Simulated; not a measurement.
A run on `[BH2][In]([CH3])[SiH3]` with other settings.

```yaml
crystal:
  periodic: [false, false, false]
  atoms:
    - {symbol: B, position_ang: [-1.321828, 2.198531, -0.254718]}
    - {symbol: In, position_ang: [-0.221178, 0.297451, 0.142393]}
    - {symbol: C, position_ang: [0.072288, -0.626089, 2.077044]}
    - {symbol: Si, position_ang: [0.889024, -1.026157, -1.794965]}
    - {symbol: H, position_ang: [-0.767444, 3.260637, -0.271122]}
    - {symbol: H, position_ang: [-2.493561, 2.211108, -0.504777]}
    - {symbol: H, position_ang: [-0.412538, -1.605068, 2.079290]}
    - {symbol: H, position_ang: [1.139627, -0.784769, 2.244629]}
    - {symbol: H, position_ang: [-0.333511, -0.025598, 2.890436]}
    - {symbol: H, position_ang: [0.977288, -2.487429, -1.509014]}
    - {symbol: H, position_ang: [2.286197, -0.539177, -1.998494]}
    - {symbol: H, position_ang: [0.185638, -0.873461, -3.100703]}
basis:
  gaussian: {orbitals: ANO-RCC-VTZP, fitting: {mean_field: cc-pVTZ-jkfit}}
magnetization: {spin_polarized: true, initial_magnetization: 2}
hamiltonian: {xc: {name: SVWN5}}
accuracy: high
output: {forces: true}
```

```sh
$ dft run in.yaml --threads 4 --pin off --events-out ev --progress --plain --max-ram 10444MiB
```

It prints (some lines left out):

```
Functional definition: SVWN5
Error: <dir> the basis set cc-pVTZ-JKFIT has no functions for In
```
